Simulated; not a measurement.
Compare A (`CC(N)[SiH2]F`) with its isomer B (`C[SiH2]NCF`).

Computed with an electronic-structure code on PBE0-D4/def2-TZVP structures; ΔE is electronic, products minus reactants. CCSD(T)/CBS adds triple-zeta CCSD(T) − MP2 to the extrapolated MP2 energy (def2 sets, frozen cores). DFT in def2-TZVPP. B3LYP here is the variant with VWN-RPA as its local correlation; programs differ in this. Each species was taken in one conformer, which may not be the lowest.

A:

```xyz
13

C    -0.2086   -1.4513   -0.4328
C     0.2616   -0.0064   -0.4671
N    -0.7012    0.8113   -1.2155
Si    0.5568    0.6718    1.2608
F     0.9450    2.2259    1.1216
H    -1.1459   -1.5511    0.1243
H     0.5297   -2.1033    0.0409
H    -0.3879   -1.8113   -1.4491
H     1.2104    0.0319   -1.0168
H    -0.4077    1.7806   -1.2489
H    -1.6093    0.7929   -0.7633
H    -0.7058    0.6023    2.0457
H     1.6630    0.0069    2.0004
```

B:

```xyz
13

C    -0.139   -1.748    0.357
Si    0.830   -0.506   -0.638
N    -0.050    0.994   -0.698
C    -0.686    1.579    0.406
F     0.214    2.162    1.313
H    -0.206   -1.456    1.407
H    -1.150   -1.874   -0.036
H     0.365   -2.718    0.319
H     2.194   -0.372   -0.053
H     0.992   -0.933   -2.053
H     0.233    1.664   -1.398
H    -1.360    2.381    0.098
H    -1.237    0.826    0.976
```

(1) Which is lower in electronic energy at CCSD(T)/CBS, and by how much? (Estimate.)

(2) Give E(B) − E(A) in kJ/mol with B3LYP, CCSD/def2-TZVPP, HF/def2-TZVPP, PBE-D4, B2PLYP, B3LYP-D4, CCSD(T)/def2-TZVPP. (Estimate.)

Largest T1 diagnostic: 0.011.

Results:

(1) Computed: A, by 81.6 kJ/mol.

(2) The program gave: B3LYP 69.2, CCSD/def2-TZVPP 77.3, HF/def2-TZVPP 69.3, PBE-D4 69.9, B2PLYP 73.8, B3LYP-D4 70.7, CCSD(T)/def2-TZVPP 77.4. None reverses the order clearly.

In def2-TZVPP, CCSD(T) changes the Hartree–Fock value by +8.1 kJ/mol (the triples alone add +0.1 kJ/mol) and MP2 changes it by +13.0 kJ/mol.

Wall-clock times of runs on species here (13 atoms): PBE-D4/def2-TZVPP single point (2 runs), 2 to 3.1 s each; PBE0-D4/def2-TZVPP single point (2 runs), 2.3 to 3.6 s each; B3LYP-D4/def2-TZVPP single point (2 runs), 3.7 to 6 s each; PBE0-D4/def2-TZVP relaxation (2 runs), 24 to 48 s each; PBE0-D4/def2-TZVP vibrational analysis, 2.2 min; CCSD(T)/def2-TZVPP single point (2 runs), 2.1 to 4.9 min each. They ran on 4 threads of Arm Neoverse V1 or Intel Xeon Platinum 8488C. The hosts were shared, so the times are rough. The program was a development build.
